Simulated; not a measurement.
All-electron atom: Ra LXXX in [He] 2s2 2p5 (the NIST ground configuration).

Method: scalar-relativistic Kohn-Sham, LB94 model potential, spin-polarised, spherical densities, finite nucleus; open shells are filled with parallel spins first (spin-orbit coupling, left out, can overturn this in heavy ions); Fermi nuclear charge, rms radius 5.7211 fm; computed with a radial shooting solver on a logarithmic mesh with Libxc functionals.

Energy parts (hartree):
| part | energy |
|---|---|
| kinetic | 18904.0710 |
| electron-nucleus | -35040.0678 |
| Hartree | 837.2631 |
(The LB94 potential has no energy functional, so no total or exchange-correlation energy is given.)

Orbitals (lengths in bohr, moments of r in powers of bohr):
\begin{tabular}{lrrrr}
orbital & occ. & eigenvalue (hartree) & <1/r> & <r^2> \\ \hline
1s down & 1 & -4149.701 & 113.7 & 0.0002946 \\
1s up & 1 & -4149.598 & 113.7 & 0.0002947 \\
2s up & 1 & -995.7203 & 27.23 & 0.004288 \\
2s down & 1 & -994.6996 & 27.22 & 0.004290 \\
2p up & 3 & -887.4021 & 23.28 & 0.003699 \\
2p down & 2 & -886.3760 & 23.28 & 0.003702 \\
3s up & 0 & -416.9114 & 11.13 & 0.02353 \\
3s down & 0 & -416.5648 & 11.12 & 0.02355 \\
3p up & 0 & -385.4654 & 9.993 & 0.02361 \\
3p down & 0 & -385.1324 & 9.988 & 0.02364 \\
\end{tabular}

The highest occupied level is 2p down at -24120 eV. The spin density at the nucleus is -40.5 e/bohr^3 (1s -253.1, 2s 212.6). The electron density at the nucleus is 4.693e+06 e/bohr^3 (large components only).

The run behind this needed 0.16 s (wall time) on one thread (processor not recorded).
